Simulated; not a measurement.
def2 core potentials replace the inner electrons of In.

Species: As11In11H28 rod of 4 cages (charge 0, multiplicity 1).

Calculation: PBE-D3(BJ)/def2-SVP. No frequencies were computed at this level.

Input:
```yaml
crystal:
  periodic: [false, false, false]
  atoms:
    - { symbol: In, position_ang: [0.7628, -2.2672, -0.7416] }
    - { symbol: As, position_ang: [-0.7522, -3.7822, 0.7734] }
    - { symbol: As, position_ang: [-0.7522, -0.7522, -2.2566] }
    - { symbol: As, position_ang: [2.2778, -0.7522, 0.7734] }
    - { symbol: In, position_ang: [-2.2672, -5.2972, -0.7416] }
    - { symbol: In, position_ang: [-2.2672, -2.2672, -3.7716] }
    - { symbol: In, position_ang: [-2.2672, -2.2672, 2.2884] }
    - { symbol: In, position_ang: [-2.2672, 0.7628, -0.7416] }
    - { symbol: In, position_ang: [0.7628, 0.7628, -3.7716] }
    - { symbol: In, position_ang: [0.7628, 0.7628, 2.2884] }
    - { symbol: In, position_ang: [3.7928, 0.7628, -0.7416] }
    - { symbol: As, position_ang: [-3.7822, -3.7822, -2.2566] }
    - { symbol: As, position_ang: [-3.7822, -0.7522, 0.7734] }
    - { symbol: As, position_ang: [-0.7522, -0.7522, 3.8034] }
    - { symbol: As, position_ang: [-0.7522, 2.2778, 0.7734] }
    - { symbol: As, position_ang: [2.2778, 2.2778, -2.2566] }
    - { symbol: In, position_ang: [-5.2972, -2.2672, -0.7416] }
    - { symbol: In, position_ang: [0.7628, 3.7928, -0.7416] }
    - { symbol: As, position_ang: [2.2778, 2.2778, 3.8034] }
    - { symbol: As, position_ang: [5.3078, 2.2778, 0.7734] }
    - { symbol: In, position_ang: [3.7928, 3.7928, 2.2884] }
    - { symbol: As, position_ang: [2.2778, 5.3078, 0.7734] }
    - { symbol: H, position_ang: [1.7847, -3.2891, -1.7635] }
    - { symbol: H, position_ang: [0.1369, -4.6713, 1.6626] }
    - { symbol: H, position_ang: [3.1669, -1.6413, 1.6626] }
    - { symbol: H, position_ang: [-1.2453, -6.3191, -1.7635] }
    - { symbol: H, position_ang: [-3.2891, -6.3191, 0.2803] }
    - { symbol: H, position_ang: [-1.2453, -3.2891, -4.7935] }
    - { symbol: H, position_ang: [-3.2891, -1.2453, -4.7935] }
    - { symbol: H, position_ang: [-3.2891, -3.2891, 3.3103] }
    - { symbol: H, position_ang: [-3.2891, 1.7847, -1.7635] }
    - { symbol: H, position_ang: [1.7847, -0.2591, -4.7935] }
    - { symbol: H, position_ang: [-0.2591, 1.7847, -4.7935] }
    - { symbol: H, position_ang: [4.8147, -0.2591, -1.7635] }
    - { symbol: H, position_ang: [-4.6713, -4.6713, -3.1457] }
    - { symbol: H, position_ang: [-4.6713, 0.1369, 1.6626] }
    - { symbol: H, position_ang: [-1.6413, 0.1369, 4.6926] }
    - { symbol: H, position_ang: [0.1369, -1.6413, 4.6926] }
    - { symbol: H, position_ang: [-1.6413, 3.1669, 1.6626] }
    - { symbol: H, position_ang: [3.1669, 3.1669, -3.1457] }
    - { symbol: H, position_ang: [-6.3191, -1.2453, -1.7635] }
    - { symbol: H, position_ang: [-6.3191, -3.2891, 0.2803] }
    - { symbol: H, position_ang: [-0.2591, 4.8147, -1.7635] }
    - { symbol: H, position_ang: [1.3887, 3.1669, 4.6926] }
    - { symbol: H, position_ang: [3.1669, 1.3887, 4.6926] }
    - { symbol: H, position_ang: [6.1969, 1.3887, 1.6626] }
    - { symbol: H, position_ang: [6.1969, 3.1669, -0.1157] }
    - { symbol: H, position_ang: [4.8147, 4.8147, 3.3103] }
    - { symbol: H, position_ang: [1.3887, 6.1969, 1.6626] }
    - { symbol: H, position_ang: [3.1669, 6.1969, -0.1157] }
basis:
  gaussian: { orbitals: def2-svp }
hamiltonian:
  xc: pbe
  dispersion: d3bj
relax:
  max_steps: 150
  f_tol: 0.02
scf:
  lower_state_search: "off"
```

Output:

```
[...]
these checks for a lower state are left out or cut short: stability, starts, cluster_reference, orbital_swaps, neighbouring_geometries, increment
9093 factors; their error is unknown
mean field evaluation 1: about -726434.7349 eV, gradient 6.8e1 eV
mean field evaluation 2: about -725774.0708 eV, gradient 3.3e2 eV
mean field evaluation 4: about -726445.1892 eV, gradient 2.9e1 eV
mean field evaluation 8: about -726448.0506 eV, gradient 1.5e0 eV
mean field evaluation 16: about -726447.6387 eV, gradient 6.2e-2 eV
mean field -726447.63871613 eV, -26696.4583189228 hartree, gradient 3.6e-6 eV, S^2 0.000000; 0 other end points of the search recorded, 0 dependent functions left out
reference -726447.63885998 eV, -26696.4583242092 hartree; 311, 311 occupied and 467, 467 virtual orbitals, 9093 factors
relax step   1: F+E_penalty+E_count = -726451.17189087 eV  Δ(F+E_penalty+E_count) = +0.000e0 eV  max|allowed force component| = 1.576e0 eV/Å  Δτ_max = 0.0000 Å  (26 SCF iters, accepted)
these checks for a lower state are left out or cut short: stability, starts, cluster_reference, orbital_swaps, neighbouring_geometries, increment
9093 factors; their error is unknown
mean field evaluation 32: about -726449.3786 eV, gradient 4.1e1 eV
mean field -726449.62612424 eV, -26696.5313548239 hartree, gradient 2.3e-6 eV, S^2 0.000000; 0 other end points of the search recorded, 0 dependent functions left out
reference -726449.62627077 eV, -26696.5313602088 hartree; 311, 311 occupied and 467, 467 virtual orbitals, 9093 factors
relax step   2: F+E_penalty+E_count = -726453.11451534 eV  Δ(F+E_penalty+E_count) = -1.943e0 eV  max|allowed force component| = 4.545e-1 eV/Å  Δτ_max = 0.1946 Å  (26 SCF iters, accepted)
these checks for a lower state are left out or cut short: stability, starts, cluster_reference, orbital_swaps, neighbouring_geometries, increment
9093 factors; their error is unknown
mean field -726450.27579263 eV, -26696.5552296969 hartree, gradient 4.4e-6 eV, S^2 0.000000; 0 other end points of the search recorded, 0 dependent functions left out
reference -726450.27594038 eV, -26696.5552351266 hartree; 311, 311 occupied and 467, 467 virtual orbitals, 9093 factors
relax step   3: F+E_penalty+E_count = -726453.73948066 eV  Δ(F+E_penalty+E_count) = -6.250e-1 eV  max|allowed force component| = 1.739e-1 eV/Å  Δτ_max = 0.1948 Å  (21 SCF iters, accepted)
these checks for a lower state are left out or cut short: stability, starts, cluster_reference, orbital_swaps, neighbouring_geometries, increment
9093 factors; their error is unknown
mean field -726450.41034230 eV, -26696.5601743059 hartree, gradient 1.5e-6 eV, S^2 0.000000; 0 other end points of the search recorded, 0 dependent functions left out
reference -726450.41049153 eV, -26696.5601797901 hartree; 311, 311 occupied and 467, 467 virtual orbitals, 9093 factors
relax step   4: F+E_penalty+E_count = -726453.83368610 eV  Δ(F+E_penalty+E_count) = -9.421e-2 eV  max|allowed force component| = 8.071e-2 eV/Å  Δτ_max = 0.1386 Å  (21 SCF iters, accepted)
these checks for a lower state are left out or cut short: stability, starts, cluster_reference, orbital_swaps, neighbouring_geometries, increment
9093 factors; their error is unknown
mean field evaluation 64: about -726450.4493 eV, gradient 1.7e-6 eV
mean field -726450.44932592 eV, -26696.5616069275 hartree, gradient 1.7e-6 eV, S^2 0.000000; 0 other end points of the search recorded, 0 dependent functions left out
reference -726450.44947576 eV, -26696.5616124341 hartree; 311, 311 occupied and 467, 467 virtual orbitals, 9093 factors
relax step   5: F+E_penalty+E_count = -726453.86073050 eV  Δ(F+E_penalty+E_count) = -2.704e-2 eV  max|allowed force component| = 5.149e-2 eV/Å  Δτ_max = 0.1424 Å  (21 SCF iters, accepted)
these checks for a lower state are left out or cut short: stability, starts, cluster_reference, orbital_swaps, neighbouring_geometries, increment
9093 factors; their error is unknown
mean field -726450.43163040 eV, -26696.5609566293 hartree, gradient 1.7e-6 eV, S^2 0.000000; 0 other end points of the search recorded, 0 dependent functions left out
reference -726450.43178080 eV, -26696.5609621562 hartree; 311, 311 occupied and 467, 467 virtual orbitals, 9093 factors
relax step   6: F+E_penalty+E_count = -726453.85545937 eV  Δ(F+E_penalty+E_count) = +5.271e-3 eV  max|allowed force component| = 1.338e-1 eV/Å  Δτ_max = 0.1268 Å  (21 SCF iters, rejected (line search))
these checks for a lower state are left out or cut short: stability, starts, cluster_reference, orbital_swaps, neighbouring_geometries, increment
9093 factors; their error is unknown
mean field -726450.45664423 eV, -26696.5618758706 hartree, gradient 1.3e-6 eV, S^2 0.000000; 0 other end points of the search recorded, 0 dependent functions left out
reference -726450.45679441 eV, -26696.5618813897 hartree; 311, 311 occupied and 467, 467 virtual orbitals, 9093 factors
relax step   7: F+E_penalty+E_count = -726453.87348742 eV  Δ(F+E_penalty+E_count) = -1.276e-2 eV  max|allowed force component| = 1.378e-2 eV/Å  Δτ_max = 0.0606 Å  (21 SCF iters, accepted)
these checks for a lower state are left out or cut short: stability, starts, cluster_reference, orbital_swaps, neighbouring_geometries, increment
9093 factors; their error is unknown
mean field -726450.45862941 eV, -26696.5619488247 hartree, gradient 2.8e-6 eV, S^2 0.000000; 0 other end points of the search recorded, 0 dependent functions left out
reference -726450.45877982 eV, -26696.5619543518 hartree; 311, 311 occupied and 467, 467 virtual orbitals, 9093 factors
relax step   8: F+E_penalty+E_count = -726453.87667776 eV  Δ(F+E_penalty+E_count) = -3.190e-3 eV  max|allowed force component| = 1.870e-2 eV/Å  Δτ_max = 0.0601 Å  (22 SCF iters, accepted)
these checks for a lower state are left out or cut short: stability, starts, cluster_reference, orbital_swaps, neighbouring_geometries, increment
9093 factors; their error is unknown
mean field evaluation 96: about -726450.4600 eV, gradient 2.8e-6 eV
mean field -726450.46000559 eV, -26696.5619993983 hartree, gradient 2.8e-6 eV, S^2 0.000000; 0 other end points of the search recorded, 0 dependent functions left out
reference -726450.46015597 eV, -26696.5620049245 hartree; 311, 311 occupied and 467, 467 virtual orbitals, 9093 factors
relax step   9: F+E_penalty+E_count = -726453.87800799 eV  Δ(F+E_penalty+E_count) = -1.330e-3 eV  max|allowed force component| = 2.192e-2 eV/Å  Δτ_max = 0.0329 Å  (22 SCF iters, accepted)
these checks for a lower state are left out or cut short: stability, starts, cluster_reference, orbital_swaps, neighbouring_geometries, increment
9093 factors; their error is unknown
mean field -726450.46052179 eV, -26696.5620183682 hartree, gradient 2.7e-6 eV, S^2 0.000000; 0 other end points of the search recorded, 0 dependent functions left out
reference -726450.46067215 eV, -26696.5620238939 hartree; 311, 311 occupied and 467, 467 virtual orbitals, 9093 factors
relax step  10: F+E_penalty+E_count = -726453.87919327 eV  Δ(F+E_penalty+E_count) = -1.185e-3 eV  max|allowed force component| = 1.353e-2 eV/Å  Δτ_max = 0.0205 Å  (22 SCF iters, accepted)
these checks for a lower state are left out or cut short: stability, starts, cluster_reference, orbital_swaps, neighbouring_geometries, increment
9093 factors; their error is unknown
mean field -726450.46125851 eV, -26696.5620454423 hartree, gradient 2.8e-6 eV, S^2 0.000000; 0 other end points of the search recorded, 0 dependent functions left out
reference -726450.46140883 eV, -26696.5620509665 hartree; 311, 311 occupied and 467, 467 virtual orbitals, 9093 factors
relax step  11: F+E_penalty+E_count = -726453.87996225 eV  Δ(F+E_penalty+E_count) = -7.690e-4 eV  max|allowed force component| = 1.140e-2 eV/Å  Δτ_max = 0.0356 Å  (22 SCF iters, accepted)
Total energy: -726453.88011257 eV, -26696.6876860117 hartree
Atom 0 at     0.667744    -2.479114    -0.975418 Å, force    -0.000428    -0.001008    -0.004642 eV/Å
Atom 1 at    -0.913535    -3.848442     0.667445 Å, force    -0.000212    -0.001677    -0.000175 eV/Å
Atom 2 at    -0.777589    -0.777589    -2.348455 Å, force    -0.003585    -0.003585     0.005163 eV/Å
Atom 3 at     2.262889    -0.759272     0.565619 Å, force    -0.001529     0.001259     0.010072 eV/Å
Atom 4 at    -2.446753    -5.686551    -0.751711 Å, force     0.002357    -0.001738    -0.002066 eV/Å
Atom 5 at    -2.367344    -2.367343    -3.961565 Å, force    -0.002695    -0.002695     0.004799 eV/Å
Atom 6 at    -2.521152    -2.521152     2.276753 Å, force    -0.005095    -0.005095     0.002556 eV/Å
Atom 7 at    -2.479114     0.667744    -0.975418 Å, force    -0.001008    -0.000428    -0.004642 eV/Å
Atom 8 at     0.660894     0.660894    -4.080191 Å, force     0.002227     0.002227    -0.001047 eV/Å
Atom 9 at     0.783170     0.783170     2.080730 Å, force    -0.000700    -0.000700    -0.005473 eV/Å
Atom 10 at     3.897460     0.718567    -0.916456 Å, force     0.007736     0.004157     0.007155 eV/Å
Atom 11 at    -3.746638    -3.746638    -2.087318 Å, force     0.005092     0.005092    -0.004606 eV/Å
Atom 12 at    -3.848442    -0.913535     0.667445 Å, force    -0.001677    -0.000212    -0.000175 eV/Å
Atom 13 at    -0.759038    -0.759038     3.589788 Å, force    -0.001148    -0.001148     0.000538 eV/Å
Atom 14 at    -0.759272     2.262889     0.565619 Å, force     0.001259    -0.001529     0.010072 eV/Å
Atom 15 at     2.211187     2.211187    -2.290111 Å, force     0.001340     0.001340    -0.009905 eV/Å
Atom 16 at    -5.686551    -2.446753    -0.751711 Å, force    -0.001738     0.002357    -0.002066 eV/Å
Atom 17 at     0.718567     3.897460    -0.916456 Å, force     0.004157     0.007736     0.007155 eV/Å
Atom 18 at     2.342937     2.342937     3.699427 Å, force    -0.001882    -0.001882    -0.011404 eV/Å
Atom 19 at     5.203107     2.390724     0.912670 Å, force    -0.004081    -0.002746    -0.009461 eV/Å
Atom 20 at     4.105115     4.105115     2.654182 Å, force     0.008016     0.008015     0.010722 eV/Å
Atom 21 at     2.390724     5.203107     0.912670 Å, force    -0.002746    -0.004081    -0.009461 eV/Å
Atom 22 at     1.890016    -3.437226    -1.768179 Å, force    -0.000295     0.001431     0.001315 eV/Å
Atom 23 at     0.037540    -4.580268     1.619958 Å, force    -0.000091     0.003495     0.000866 eV/Å
Atom 24 at     3.174094    -1.462557     1.579984 Å, force    -0.003675     0.001479    -0.003433 eV/Å
Atom 25 at    -1.288206    -6.489576    -1.777171 Å, force    -0.003601    -0.000105     0.002117 eV/Å
Atom 26 at    -3.457369    -6.413242     0.471045 Å, force     0.001120     0.002467     0.000146 eV/Å
Atom 27 at    -1.232121    -3.440682    -4.739759 Å, force     0.000027    -0.000839     0.000589 eV/Å
Atom 28 at    -3.440682    -1.232121    -4.739760 Å, force    -0.000839     0.000027     0.000589 eV/Å
Atom 29 at    -3.303068    -3.303068     3.620688 Å, force     0.002997     0.002997    -0.003855 eV/Å
Atom 30 at    -3.437226     1.890016    -1.768179 Å, force     0.001431    -0.000295     0.001315 eV/Å
Atom 31 at     1.909589    -0.315120    -4.800267 Å, force    -0.000515     0.002616     0.001230 eV/Å
Atom 32 at    -0.315120     1.909589    -4.800268 Å, force     0.002616    -0.000515     0.001230 eV/Å
Atom 33 at     5.245123    -0.049495    -1.703040 Å, force    -0.002792     0.002785    -0.000359 eV/Å
Atom 34 at    -4.617789    -4.617789    -3.001807 Å, force    -0.001259    -0.001259    -0.000708 eV/Å
Atom 35 at    -4.580268     0.037540     1.619958 Å, force     0.003495    -0.000091     0.000866 eV/Å
Atom 36 at    -1.402647     0.206671     4.587590 Å, force     0.001059     0.000051    -0.000917 eV/Å
Atom 37 at     0.206671    -1.402647     4.587590 Å, force     0.000051     0.001059    -0.000917 eV/Å
Atom 38 at    -1.462556     3.174094     1.579984 Å, force     0.001479    -0.003675    -0.003433 eV/Å
Atom 39 at     3.152052     3.152052    -3.052812 Å, force    -0.002120    -0.002120    -0.000532 eV/Å
Atom 40 at    -6.489575    -1.288206    -1.777171 Å, force    -0.000105    -0.003601     0.002117 eV/Å
Atom 41 at    -6.413242    -3.457369     0.471045 Å, force     0.002467     0.001120     0.000146 eV/Å
Atom 42 at    -0.049495     5.245123    -1.703040 Å, force     0.002785    -0.002792    -0.000359 eV/Å
Atom 43 at     1.470152     3.082703     4.711492 Å, force     0.001169     0.000467     0.003872 eV/Å
Atom 44 at     3.082703     1.470152     4.711492 Å, force     0.000467     0.001169     0.003872 eV/Å
Atom 45 at     6.237680     1.610390     1.725335 Å, force     0.000428    -0.002839    -0.001728 eV/Å
Atom 46 at     6.222130     3.255203     0.167830 Å, force    -0.001684    -0.002167     0.005230 eV/Å
Atom 47 at     5.057054     5.057054     3.745961 Å, force    -0.003268    -0.003268    -0.005868 eV/Å
Atom 48 at     1.610390     6.237680     1.725335 Å, force    -0.002839     0.000428    -0.001728 eV/Å
Atom 49 at     3.255203     6.222130     0.167830 Å, force    -0.002167    -0.001684     0.005230 eV/Å
Dipole moment:     2.398296     2.398296     2.416755 e Å
Checks for a lower state left out: stability, starts, cluster_reference, orbital_swaps, neighbouring_geometries, increment
```

Cost: about 19 core-minutes (a rough figure).
